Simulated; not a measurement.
Reaction (redistribution): `O[Si]F` + `CCB(O)O[SiH3]` → `CC[Si]F` + `OB(O)O[SiH3]`

Calculated with an electronic-structure code (gas phase, PBE0-D4/def2-TZVP geometries, no zero-point term in ΔE). CBS: MP2 limit from def2 TZ/QZ plus the TZ coupled-cluster correction, frozen cores. This one scheme is used for every species. DFT in def2-TZVPP. Each species was taken in one conformer, which may not be the lowest.

```
         level  ΔE (kcal/mol)
       PBE0-D4           11.3
MP2/def2-TZVPP           13.0
```

Problem. What does CCSD(T)/CBS give? (Best estimate.)

Solution. Computed: +12.1 kcal/mol. The listed levels differ from it by -0.8, 0.9 kcal/mol.

Largest T1 diagnostic among the species: 0.015.

In def2-TZVPP, CCSD(T) changes the Hartree–Fock value by +2.4 kcal/mol (the triples alone add +0.4 kcal/mol) and MP2 changes it by +3.4 kcal/mol.

CCSD(T)/CBS has its own doubt, a few kJ/mol and more with outer-core shells, so smaller differences from it don't rank the levels.

Wall times of runs on species here: PBE0-D4/def2-TZVP vibrational analysis (3 runs), 25 s to 1.9 min each. They ran on 2 to 4 threads of Arm Neoverse V1 (where recorded). Some shared hosts; development build.
